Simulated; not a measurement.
The numbers below are computed, except where a source is named.
The uranium ion U20+, 72 electrons, occupied as [Xe] 4f14 5d4 (the NIST ground configuration). Level of theory: Dirac Kohn-Sham, exchange-only PBE, spin-unpolarised, spherical densities, finite nucleus; open shells fill j = l - 1/2 first; Fermi nuclear charge, rms radius 5.8571 fm (a radial shooting solver on a logarithmic mesh with Libxc functionals).

Unscreened Slater integrals over Kohn-Sham orbitals (eV). Large and small components are both included. Empty in this configuration: 5d5/2.

| integral | value |
|---|---|
| F0(5d3/2,5d3/2) | 31.327 |
| F2(5d3/2,5d3/2) | 16.705 |
| F0(5d3/2,5p3/2) | 32.334 |
| F2(5d3/2,5p3/2) | 17.266 |
| G1(5d3/2,5p3/2) | 21.899 |
| G3(5d3/2,5p3/2) | 13.977 |
| F0(5d3/2,5p1/2) | 33.572 |
| G1(5d3/2,5p1/2) | 21.077 |
| F0(5d3/2,5s1/2) | 33.949 |
| G2(5d3/2,5s1/2) | 16.046 |
| F0(5d3/2,5d5/2) | 30.965 |
| F2(5d3/2,5d5/2) | 16.506 |
| G2(5d3/2,5d5/2) | 16.453 |
| G4(5d3/2,5d5/2) | 11.361 |
| F0(5p3/2,5p3/2) | 33.482 |
| F2(5p3/2,5p3/2) | 18.105 |
| F0(5p3/2,5p1/2) | 34.907 |
| G2(5p3/2,5p1/2) | 17.880 |
| F0(5p3/2,5s1/2) | 35.343 |
| G1(5p3/2,5s1/2) | 22.838 |
| F0(5p3/2,5d5/2) | 31.925 |
| F2(5p3/2,5d5/2) | 16.979 |
| G1(5p3/2,5d5/2) | 21.422 |
| G3(5p3/2,5d5/2) | 13.657 |
| F0(5p1/2,5p1/2) | 36.654 |
| F0(5p1/2,5s1/2) | 37.184 |
| G1(5p1/2,5s1/2) | 25.757 |
| F0(5p1/2,5d5/2) | 33.092 |
| G3(5p1/2,5d5/2) | 12.773 |
| F0(5s1/2,5s1/2) | 37.746 |
| F0(5s1/2,5d5/2) | 33.448 |
| G2(5s1/2,5d5/2) | 15.171 |
| F0(5d5/2,5d5/2) | 30.621 |
| F2(5d5/2,5d5/2) | 16.343 |
| F4(5d5/2,5d5/2) | 11.284 |

Cost: the run behind this took 0.16 s on one thread (processor not recorded).
